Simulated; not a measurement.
Species: La9+. Configuration: [Ar] 3d10 4s2 4p5 4d10 5s2 5p1 (not the ground configuration).

All-electron calculation, scalar-relativistic Kohn-Sham, r2SCAN, spin-polarised, spherical densities, finite nucleus; open shells are filled with parallel spins first (spin-orbit coupling, left out, can overturn this in heavy ions); meta-GGA in the generalised Kohn-Sham scheme; Fermi nuclear charge, rms radius 4.855 fm. Program: a radial shooting solver on a logarithmic mesh with Libxc functionals.

Energy parts (eV):
| part | energy |
|---|---|
| total | -230392.38 |
| kinetic | 243734.88 |
| electron-nucleus | -551014.31 |
| Hartree | 82294.05 |
| exchange-correlation | -5407.00 |

Orbitals (lengths in bohr, moments of r in powers of bohr; <r^-3> diverges for s and p1/2; r(90%) holds 90 % of the orbital's charge):
orbital,occ.,eigenvalue (eV),r(90%),<r^4>,<r^-3>
1s up,1,-38959.06,0.0452,1.921e-06,-
1s down,1,-38958.24,0.0452,1.921e-06,-
2s up,1,-6339.548,0.166,0.0003187,-
2s down,1,-6339.364,0.166,0.0003186,-
2p up,3,-5693.869,0.153,0.0002329,7492
2p down,3,-5693.295,0.153,0.0002329,7490
3s up,1,-1472.022,0.417,0.01295,-
3s down,1,-1471.652,0.417,0.01294,-
3p up,3,-1264.567,0.423,0.01356,1495
3p down,3,-1264.042,0.423,0.01355,1494
3d up,5,-966.9126,0.406,0.01139,204.3
3d down,5,-966.3226,0.406,0.01137,204.3
4s up,1,-405.4688,0.928,0.3219,-
4s down,1,-403.1267,0.929,0.3233,-
4p up,3,-336.7063,0.989,0.4126,325.7
4p down,2,-334.4790,0.990,0.4142,324.4
4d up,5,-236.4331,1.11,0.6370,37.80
4d down,5,-234.3889,1.11,0.6373,37.70
5s up,1,-151.2847,1.94,6.155,-
5s down,1,-148.6664,1.93,6.129,-
5p up,1,-129.5256,2.10,8.460,75.25
5p down,0,-126.8104,2.09,8.319,76.35

The highest occupied level is 5p up at -129.53 eV. The spin density at the nucleus is 0.803 e/bohr^3 (1s -4.208, 2s 1.634, 3s 3.464, 4s 3.018, 5s -3.105). Summed over all electrons, <r^2> = 18.29 bohr^2, which gives a Langevin (diamagnetic) susceptibility term of -14.5 x 10^-6 cm^3/mol.

Timing: the calculation behind this took 0.14 s (wall time) on one thread (processor not recorded).
